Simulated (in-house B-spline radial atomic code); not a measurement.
Values are calculated unless marked as measured or tabulated.
**C6 from the polarisability at imaginary frequency: Og**

B97-1 linear response of the closed shell [Rn] 5f14 6d10 7s2 7p6, from an all-electron radial atomic-structure program (B-spline basis); scalar-relativistic (spin-free one-electron X2C), finite nucleus, no spin-orbit coupling; shells from n = 5 respond.

The dispersion coefficient of two like species is C6 = (3/π) ∫ α(iu)² du from 0 to ∞.

| u (hartree) | α(iu) (bohr³) |
| --- | --- |
| 0 | 45.5 |
| 0.03 | 45.17 |
| 0.07 | 43.78 |
| 0.12 | 40.92 |
| 0.2 | 35.26 |
| 0.3 | 28.48 |
| 0.45 | 20.78 |
| 0.7 | 13.26 |
| 1 | 8.735 |
| 1.5 | 5.281 |
| 2.5 | 2.716 |
| 5 | 1.022 |

**Question.** Fit one oscillator, α(iu) = α(0)/(1 + u²/ω²), through u = 0.12 and estimate C6.

**Answer.** From α(0)/α(iu) − 1 = 45.5/40.92 − 1 = 0.1119, ω = u/√0.1119 = 0.3587 hartree (9.8 eV). London's formula gives C6 = (3/4) α(0)² ω = 0.75 × 45.5² × 0.3587 = 556.9 hartree·bohr⁶, and the oscillator holds f = α(0) ω² = 5.85 electrons, of a sum of oscillator strengths of 64.2.

**Question.** How does that compare with the full integral?

**Answer.** The program's quadrature over all excitations gives C6 = 660.9, so the single oscillator is off by -15.7 %. At the last point the fit gives α = 0.233 against 1.02: higher excitations, and deeper shells where there are any, keep the true curve higher at large u.

Timing: the calculation behind this needed 14 s of wall time on one thread of Arm Neoverse N1. The host was shared with other jobs, which can slow a run.
